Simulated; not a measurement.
An input meant for Te2Pb⁺ (charge 1, quartet).

```yaml
crystal:
  periodic: [false, false, false]
  atoms:
    - {symbol: Pb, position_ang: [-0.771495, -3.722290, 0.102616]}
    - {symbol: Te, position_ang: [2.748946, 1.324544, -1.746573]}
    - {symbol: Te, position_ang: [-1.977451, 2.397724, 1.643979]}
basis:
  gaussian: {orbitals: def2-SVPD}
total_charge: 1
magnetization: {spin_polarized: true, initial_magnetization: 3}
hamiltonian: {xc: {name: PBE-QIDH}}
scf: {lower_state_search: light}
output: {forces: true}
```

```sh
$ dft run in.yaml --threads 4 --pin off --events-out ev --progress --plain --max-ram 3916MiB
```

It prints (some lines left out):

```
Functional definition: PBE-QIDH
1309 factors; integrals over basis functions are off by at most 1.7e-4 eV
mean field evaluation 1: about -19787.4964 eV, gradient 1.5e1 eV
mean field evaluation 2: about -19787.5025 eV, gradient 1.5e1 eV
mean field evaluation 4: about -19788.4412 eV, gradient 1.8e1 eV
mean field evaluation 8: about -19793.3816 eV, gradient 1.0e1 eV
mean field evaluation 16: about -19798.5379 eV, gradient 6.4e-2 eV
mean field evaluation 32: about -19790.2760 eV, gradient 1.4e1 eV
mean field evaluation 64: about -19797.0700 eV, gradient 2.6e-1 eV
mean field evaluation 96: about -19797.7266 eV, gradient 6.2e0 eV
mean field evaluation 128: about -19798.5311 eV, gradient 1.2e-1 eV
mean field evaluation 160: about -19798.1269 eV, gradient 9.0e-4 eV
mean field evaluation 192: about -19798.1261 eV, gradient 1.7e-3 eV
mean field evaluation 224: about -19765.8991 eV, gradient 1.9e1 eV
mean field -19798.53821819 eV, -727.5828595871 hartree, gradient 6.7e-9 eV, S^2 4.769126; 14 other end points of the search recorded, 0 dependent functions left out
12 core orbitals not correlated: weight in the atoms' cores, before any rotation towards them, 1.000 or more for the frozen orbitals, at most 0.000 for the correlated occupied ones
reference -19798.53824194 eV, -727.5828604599 hartree; 24, 21 occupied and 66, 69 virtual orbitals, 1309 factors
second order -6.51811941 eV of doubles, -0.00000000 eV of singles
Total energy: -19800.71094841 eV, -727.6627059500 hartree
Atom 0 at    -0.771495    -3.722290     0.102616 Å, force     0.023739     0.114522    -0.003159 eV/Å
Atom 1 at     2.748946     1.324544    -1.746573 Å, force    -0.035127    -0.051984     0.018263 eV/Å
Atom 2 at    -1.977451     2.397724     1.643979 Å, force     0.011387    -0.062538    -0.015104 eV/Å
Dipole moment:    -0.568117    -2.741058     0.075556 e Å
```

In this input the geometry is stretched to more than twice its size. Self-consistency was reached. The result belongs to that input, not to the species as meant.

In the def2 sets Pb, Te take a core potential; there is no spin–orbit coupling. Correlated methods freeze 12 core orbitals; core or outer-core shells of Pb, Te are correlated, in sets that lack core-valence functions. The charge 1 quartet is spin-contaminated (final ⟨S²⟩ up to 4.77, 3.75 for a pure state).

Time and hardware: the run behind this (3 atoms in its input) took 74 s on 4 threads of Arm Neoverse V2. The host was shared, and the program was a development build.
